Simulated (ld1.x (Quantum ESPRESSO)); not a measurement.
# gallium: ultrasoft pseudisation with PBE, non-relativistic reference atom.

- Element: gallium (Ga)
- Generator: ld1.x (Quantum ESPRESSO) 7.5
- Type: ultrasoft
- Functional: PBE
- Relativity: non-relativistic
- Frozen core: [Ar]
- Valence charge: 13
- Reference configuration: 3d10 4s2 4p1
- Partial waves: 4s (bound): rcut 1.45, rcutus 1.90 bohr; 4s channel at 0.6 Ry: rcut 1.45, rcutus 1.90 bohr; 4p (bound): rcut 0.70, rcutus 0.90 bohr; 4p channel at 0.85 Ry: rcut 0.70, rcutus 0.90 bohr; 3d (bound): rcut 0.95, rcutus 1.35 bohr; 3d channel at -1.05 Ry: rcut 0.95, rcutus 1.35 bohr
- Local potential: all-electron potential smoothed inside 1.05 bohr (lloc = -1)
- Core correction: Bessel-smoothed model core, default radius (core density twice the valence density)
- Augmentation charge: built from norm-conserving waves at rcut, not smoothed further

All-electron outer shells of the reference configuration (PBE, non-relativistic, ld1.x):

```json
{"shell": "3p", "level (eV)": "-97.73", "outermost node (bohr)": "0.24", "outermost maximum (bohr)": "0.57"}
{"shell": "3d", "level (eV)": "-19.77", "outermost node (bohr)": "–", "outermost maximum (bohr)": "0.53"}
{"shell": "4s", "level (eV)": "-8.71", "outermost node (bohr)": "0.82", "outermost maximum (bohr)": "1.92"}
{"shell": "4p", "level (eV)": "-2.62", "outermost node (bohr)": "0.87", "outermost maximum (bohr)": "2.56"}
```

Q: Does this generation succeed?

A: No. ld1.x (Quantum ESPRESSO) 7.5 stopped with "run_pseudo: Errors in PS-KS equation": the pseudo-atom solver did not find the valence states with the expected number of nodes, which is the usual sign of a ghost state. The 4p radius of 0.70 bohr lies inside the outermost node of the all-electron wave at 0.87 bohr. Before that it printed "Warning: n=2, l=1 expected 0 nodes, found 1".

Run time: the run behind this lasted 0.97 s of wall time on one thread (processor not recorded).
